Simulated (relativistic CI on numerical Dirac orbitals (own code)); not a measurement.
Forbidden lines of Lv XCV

Computed by Dirac-Coulomb-Breit CI, KLI orbitals optimised for each configuration, model QED (radiative potential, 1s self-energy scaled to tabulated hydrogen-like ionisation energies up to Z = 110 and extrapolated), unscaled Slater integrals (own radial code, finite nucleus).

Configurations in the expansion (outside the closed core [Ne]): 3s2.3p6.3d4, 3s2.3p5.3d5, 3s2.3p4.3d6, 3s.3p6.3d5, 3p6.3d6, 3s2.3p6.3d3.4s, 3s.3p5.3d6, 3s2.3p6.3d3.4p, 3s2.3p6.3d3.4d, 3s2.3p5.3d4.4s, 3s2.3p6.3d3.4f, 3s2.3p6.3d2.4s2, 3s2.3p6.3d2.4s.4p, 3s2.3p6.3d2.4s.4d, 3s2.3p5.3d3.4s2, 3s2.3p6.3d3.5s. Levels of other configurations are missing.

| λ vac (nm) | Lower | Upper | Type | A (s⁻¹) | E lower (eV) | E upper (eV) |
| --- | --- | --- | --- | --- | --- | --- |
| 1.9903 | 3s2.3p6.3d4 3F_3 [5] | 3s2.3p6.3d4 3F_4 [21] | M1 | 4.93e+08 | 608.80 | 1231.73 |
| 2.0160 | 3s2.3p6.3d4 5D_3 [12] | 3s2.3p6.3d4 3F_2 [50] | M1 | 7.91e+08 | 1175.11 | 1790.11 |
| 2.0172 | 3s2.3p6.3d4 3F_3 [5] | 3s2.3p6.3d4 3F_2 [20] | M1 | 1.32e+09 | 608.80 | 1223.42 |
| 2.0333 | 3s2.3p6.3d4 5D_2 [8] | 3s2.3p6.3d4 3D_1 [46] | M1 | 1.94e+09 | 1165.26 | 1775.02 |
| 2.0435 | 3s2.3p6.3d4 5D_0 [9] | 3s2.3p6.3d4 3D_1 [46] | M1 | 1.71e+09 | 1168.29 | 1775.02 |
| 2.0562 | 3s2.3p6.3d4 3H_4 [10] | 3s2.3p6.3d4 3G_5 [45] | M1 | 3.69e+08 | 1168.89 | 1771.87 |
| 2.0648 | 3s2.3p6.3d4 1G_4 [3] | 3s2.3p6.3d4 3F_3 [15] | M1 | 8.84e+08 | 591.82 | 1192.28 |
| 2.0673 | 3s2.3p6.3d4 3F_3 [15] | 3s2.3p6.3d4 3D_3 [51] | M1 | 9.37e+08 | 1192.28 | 1792.00 |
| 2.0693 | 3s2.3p6.3d4 5D_2 [8] | 3s2.3p6.3d4 5D_3 [41] | M1 | 2.34e+09 | 1165.26 | 1764.42 |
| 2.0739 | 3s2.3p6.3d4 3F_3 [15] | 3s2.3p6.3d4 3F_2 [50] | M1 | 8.68e+08 | 1192.28 | 1790.11 |
| 2.0776 | 3s2.3p6.3d4 3H_5 [13] | 3s2.3p6.3d4 3G_5 [45] | M1 | 5.50e+08 | 1175.11 | 1771.87 |
| 2.0835 | 3s2.3p6.3d4 1I_6 [14] | 3s2.3p6.3d4 3G_5 [45] | M1 | 4.15e+08 | 1176.80 | 1771.87 |
| 2.0838 | 3s2.3p6.3d4 1D_2 [4] | 3s2.3p6.3d4 3F_2 [18] | M1 | 5.21e+08 | 603.99 | 1198.99 |
| 2.0857 | 3s2.3p6.3d4 3H_5 [13] | 3s2.3p6.3d4 3H_6 [43] | M1 | 8.98e+08 | 1175.11 | 1769.56 |
| 2.0916 | 3s2.3p6.3d4 1I_6 [14] | 3s2.3p6.3d4 3H_6 [43] | M1 | 8.01e+08 | 1176.80 | 1769.56 |
| 2.0933 | 3s2.3p6.3d4 3H_4 [10] | 3s2.3p6.3d4 5D_4 [40] | M1 | 2.68e+09 | 1168.89 | 1761.16 |
| 2.0938 | 3s2.3p6.3d4 3P_1 [2] | 3s2.3p6.3d4 5D_0 [9] | M1 | 4.20e+09 | 576.14 | 1168.29 |
| 2.1039 | 3s2.3p6.3d4 5D_3 [12] | 3s2.3p6.3d4 5D_3 [41] | M1 | 1.41e+09 | 1175.11 | 1764.42 |
| 2.1046 | 3s2.3p6.3d4 3P_1 [2] | 3s2.3p6.3d4 5D_2 [8] | M1 | 2.74e+09 | 576.14 | 1165.26 |
| 2.1050 | 3s2.3p6.3d4 1D_2 [4] | 3s2.3p6.3d4 3D_1 [17] | M1 | 1.78e+09 | 603.99 | 1192.98 |
| 2.1156 | 3s2.3p6.3d4 5D_3 [12] | 3s2.3p6.3d4 5D_4 [40] | M1 | 8.25e+08 | 1175.11 | 1761.16 |
| 2.1235 | 3s2.3p6.3d4 3F_3 [5] | 3s2.3p6.3d4 3G_4 [16] | M1 | 3.39e+08 | 608.80 | 1192.65 |
| 2.1249 | 3s2.3p6.3d4 3F_3 [5] | 3s2.3p6.3d4 3F_3 [15] | M1 | 3.50e+08 | 608.80 | 1192.28 |
| 2.1256 | 3s2.3p6.3d4 1G_4 [3] | 3s2.3p6.3d4 3H_5 [13] | M1 | 9.73e+08 | 591.82 | 1175.11 |
| 2.1405 | 3s2.3p6.3d4 3G_4 [16] | 3s2.3p6.3d4 3G_5 [45] | M1 | 8.06e+08 | 1192.65 | 1771.87 |
| 2.1485 | 3s2.3p6.3d4 1G_4 [3] | 3s2.3p6.3d4 3H_4 [10] | M1 | 1.93e+09 | 591.82 | 1168.89 |
| 2.1520 | 3s2.3p6.3d4 3P_0 [1] | 3s2.3p6.3d4 3P_1 [2] | M1 | 2.14e+09 | 0.00 | 576.14 |
| 2.1709 | 3s2.3p6.3d4 1D_2 [4] | 3s2.3p6.3d4 5D_3 [12] | M1 | 8.79e+08 | 603.99 | 1175.11 |
| 2.1893 | 3s2.3p6.3d4 3F_3 [5] | 3s2.3p6.3d4 5D_3 [12] | M1 | 1.21e+09 | 608.80 | 1175.11 |
| 2.2090 | 3s2.3p6.3d4 1D_2 [4] | 3s2.3p6.3d4 5D_2 [8] | M1 | 5.67e+08 | 603.99 | 1165.26 |

Terms are leading LS components. Brackets give the number of a level in order of energy, since labels repeat. The list gives strong lines, with weight on those to low levels, among the lowest 200 of 2423 levels, so that lines to higher ones, which can be the strongest, are missing. Levels whose partners in the same complex of configurations lie outside the list can be far off, and so can their lines. Rates are taken at the computed energies, electric ones in the length gauge.

At this charge energies of transitions that change n are usually good to better than 1 %, and those within a shell (Δn = 0) to a few per cent.

**Question.** From the table, what is the radiative lifetime of 3s2.3p6.3d4 3G_5?

**Answer.** The listed rates from this level add up to about 2.14e+09 s⁻¹, 100 % of its decay; with all channels τ = 4.66e-10 s.

LS names give the leading component of a level, which can be under half, so a name can repeat, a term be missing and a line seem to break the LS rules.

Time and hardware: the calculation behind this took 1.3 s (wall time) on one thread (processor not recorded).
